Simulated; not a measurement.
Effect of the nuclear size on neutral astatine, [Hg] 6p5. Method: Dirac Kohn-Sham, PBE, spin-unpolarised, spherical densities, finite nucleus; open shells fill j = l - 1/2 first; Fermi nuclear charge, rms radius 5.5391 fm; computed with a radial shooting solver on a logarithmic mesh with Libxc functionals. The rms radius is varied about that value; shifts are against it.

| rms radius (fm) | total energy shift (eV) | density at nucleus (e/bohr^3) | 1s1/2 shift (meV) | 2s1/2 shift (meV) | 5s1/2 shift (meV) | 6s1/2 shift (meV) | 6p1/2 shift (meV) | 6p3/2 shift (meV) |
|---|---|---|---|---|---|---|---|---|
| 4.7969 | -44.2 | 3.749e+06 | -17500 | -2740 | -36.0 | -5.04 | 0.209 | 0.407 |
| 5.0627 | -28.8 | 3.655e+06 | -11400 | -1780 | -23.5 | -3.28 | 0.136 | 0.265 |
| 5.5391 | 0 | 3.503e+06 | 0.000 | 0.000 | 0.000 | 0.000 | 0.000 | 0.000 |
| 6.093 | 35.2 | 3.349e+06 | 13900 | 2170 | 28.6 | 4.01 | -0.165 | -0.324 |
| 6.8685 | 87.3 | 3.165e+06 | 34500 | 5400 | 71.1 | 9.94 | -0.409 | -0.805 |

Slopes of the eigenvalues against <r^2> in GHz/fm^2, as finite differences over the two radii next to the reference (eigenvalue slopes, not the field-shift constants of lines): 1s1/2 531000, 2s1/2 83200, 5s1/2 1100, 6s1/2 153, 6p1/2 -6.33, 6p3/2 -12.4.

Run times: 5 timed runs behind this took 0.17 s of wall time each, on one thread (processor not recorded).
